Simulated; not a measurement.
Reactions of BGeH6NSe (`B[Se][GeH2][NH2]`).

Computed with an electronic-structure code on PBE0-D4/def2-TZVP structures; ΔE is electronic, products minus reactants. CCSD(T)/CBS is the MP2 limit (def2-TZVPP, def2-QZVPP) plus CCSD(T) − MP2 in def2-TZVPP, frozen cores. This one scheme is used for every species. Functionals use def2-TZVPP. For Ge, Se outer-core shells are correlated without core-valence functions, which leaves a few kJ/mol of doubt a bond. Scalar relativity is left out up to krypton. One conformer a species, not always the lowest.

| reaction | ωB97M-V (kcal/mol) | CCSD(T)/CBS(def2) (kcal/mol) |
| --- | --- | --- |
| `B[Se][GeH2][NH2]` + CH₃NH₂ → `C[NH][GeH2][NH2]` + `B[SeH]` | 12.2 | 11.9 |
| `B[Se][GeH2][NH2]` + H₂ → `B[SeH]` + `[NH2][GeH3]` | 10.3 | 11.2 |
| `B[Se][GeH2][NH2]` + `F[SiH3]` → `B[Se][SiH2]F` + `[NH2][GeH3]` | 1.0 | 1.2 |
| `B[Se][GeH2][NH2]` + `C[SiH3]` → `[NH2][GeH2][CH2][SiH3]` + `B[SeH]` | 16.2 | 15.8 |
| `B[Se][GeH2][NH2]` + disilane → `B[Se][SiH2][SiH3]` + `[NH2][GeH3]` | 2.0 | 1.5 |
| `B[Se][GeH2][NH2]` + CH₄ → `B[Se]C` + `[NH2][GeH3]` | 26.9 | 27.1 |
| `B[Se][GeH2][NH2]` + `N[SiH](O)Cl` → `[NH2][GeH2][O][SiH](N)Cl` + `B[SeH]` | -0.6 | -0.1 |
| `B[Se][GeH2][NH2]` → `[NH2][GeH]` + `B[SeH]` | 32.4 | 34.2 |
| `B[Se][GeH2][NH2]` + `[NH2][GeH2][NH2]` → `[NH2][GeH2][NH][GeH2][NH2]` + `B[SeH]` | 8.2 | 8.0 |
| `B[Se][GeH2][NH2]` + `[CH3][AlH][SH]` → `B[Se][CH2][AlH][SH]` + `[NH2][GeH3]` | 22.4 | 21.6 |

Largest T1 diagnostic: 0.015, for `[NH2][GeH]`.

Wall-clock times of runs on species here (2 to 14 atoms): PBE0-D4/def2-TZVPP single point (21 runs), 0.05 to 7.5 s each on 2 to 4 threads, plus one NVIDIA H100 GPU for 2 of the runs; PBE0-D4/def2-TZVP vibrational analysis (16 runs), 0.15 s to 3.3 min each on 2 to 4 threads. They ran on various AMD EPYC, Arm Neoverse and Intel Xeon processors (where recorded). Some hosts and some GPUs were shared, and the program was a development build.
